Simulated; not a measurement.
The numbers below are computed, except where a source is named.
Task: Np4+, configuration [Rn] 5f3. Level of theory: scalar-relativistic Kohn-Sham, LDA (Slater exchange, Perdew-Wang correlation), spin-polarised, spherical densities, point nucleus; open shells are filled with parallel spins first (spin-orbit coupling, left out, can overturn this in heavy ions) (a radial shooting solver on a logarithmic mesh with Libxc functionals). Some entries of the table are withheld. Estimate them.

orbital,occ.,eigenvalue (eV),<1/r> (bohr^-1),r(max) (bohr)
1s down,1,-119181.2,125.4,0.007959
1s up,1,-119181.2,125.4,0.007959
2s up,1,-22410.37,29.55,0.04748
2s down,1,-22410.36,29.55,0.04748
2p up,3,-18547.13,24.48,0.04072
2p down,3,-18547.11,24.48,0.04072
3s up,1,-5708.832,10.87,0.1345
3s down,1,-5708.520,10.87,0.1345
3p up,3,-4640.130,9.454,0.1376
3p down,3,-4639.808,9.454,0.1376
3d up,5,-3730.790,8.763,0.1125
3d down,5,-3730.532,8.763,0.1125
4s up,1,-1493.832,4.749,0.2993
4s down,1,-1493.597,4.749,0.2993
4p up,3,-1145.026,4.161,0.3206
4p down,3,-1144.810,4.161,0.3207
4d up,5,-800.4098,3.760,0.3236
4d down,5,-800.1732,3.760,0.3236
4f up,7,-436.8738,3.418,0.2801
4f down,7,-436.5406,3.419,0.2801
5s up,1,-365.9820,2.153,0.6199
5s down,1,-364.9002,2.156,0.6194
5p up,3,-257.1942,1.853,0.6898
5p down,3,-255.8162,1.857,0.6891
5d up,5,-144.4093,1.542,0.7786
5d down,5,-142.7458,1.546,0.7772
6s up,1,-88.0385,0.9412,1.303
6s down,1,-86.3957,0.9363,1.305
6p up,3,(1),0.7671,1.541
6p down,3,(2),0.7599,1.548
5f up,3,-42.4925,1.030,1.002
5f down,0,-40.7934,1.024,1.002
6d up,0,-33.6841,0.5562,2.032
6d down,0,-32.9744,0.5475,2.053
7s up,0,-31.2229,0.4356,2.799
7s down,0,-30.8238,0.4318,2.822

Result: 
(1) 6p up eigenvalue (eV): -60.3499
(2) 6p down eigenvalue (eV): -59.0755

Run time: the run behind this took 0.41 s (wall time) on one thread (processor not recorded).
